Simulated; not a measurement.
`B[N](C)[ZnH]` + `CF` → `F[CH2][ZnH]` + `BNC`  (formal exchange of groups at a Zn–N bond)

Computed with an electronic-structure code on PBE0-D4/def2-TZVP structures; ΔE is electronic, products minus reactants. CBS: MP2 limit from def2 TZ/QZ plus the TZ coupled-cluster correction, frozen cores. This one scheme is used for every species. Functionals use def2-TZVPP. B3LYP here is the variant with VWN-RPA as its local correlation; programs differ in this. Scalar relativity is left out up to krypton.

(1) Is it downhill or uphill in electronic energy at CCSD(T)/CBS, and by how much? (Estimate.)

(2) What do these levels give: PBE0-D4, ωB97X-V, B2PLYP, r2SCAN, PBE0, B3LYP, HF/def2-TZVPP, CCSD(T)/def2-TZVPP, MP2/def2-QZVPP, HF/CBS(def2), MP2/CBS(def2), CCSD/CBS(def2)? (An estimate is asked.)

Largest T1 diagnostic among the species: 0.016.

Answers

(1) Computed: Uphill: ΔE = +14.1 kcal/mol.

(2) The calculation gave: PBE0-D4 12.4, ωB97X-V 12.6, B2PLYP 13.3, r2SCAN 13.1, PBE0 11.7, B3LYP 11.2, HF/def2-TZVPP 13.8, CCSD(T)/def2-TZVPP 15.1, MP2/def2-QZVPP 15.7, HF/CBS(def2) 14.1, MP2/CBS(def2) 15.2, CCSD/CBS(def2) 13.7 kcal/mol.

In def2-TZVPP, CCSD(T) changes the Hartree–Fock value by +1.3 kcal/mol (the triples alone add +0.4 kcal/mol) and MP2 changes it by +2.3 kcal/mol. From PBE to PBE0 (25 % exact exchange), in def2-TZVPP and without D4, ΔE moves by +1.0 kcal/mol. The D4 term adds +1.1 kcal/mol with B3LYP and +0.6 kcal/mol with PBE0; it sums over pairs of atoms, weighted by their polarisabilities, and B3LYP, whose exchange is more repulsive, gets the larger term.

Wall-clock times of runs on species here (5 to 10 atoms): PBE0-D4/def2-TZVPP single point (4 runs), 0.55 to 3 s each on 2 to 4 threads; MP2/def2-QZVPP single point, 4.6 s on 4 threads; PBE0-D4/def2-TZVP relaxation (4 runs), 4.2 to 21 s each on 2 to 4 threads; PBE0-D4/def2-TZVP vibrational analysis (3 runs), 7.5 to 54 s each on 2 to 4 threads. They ran on various AMD EPYC, Arm Neoverse and Intel Xeon processors (where recorded). Some hosts were shared with other jobs. The program was a development build.
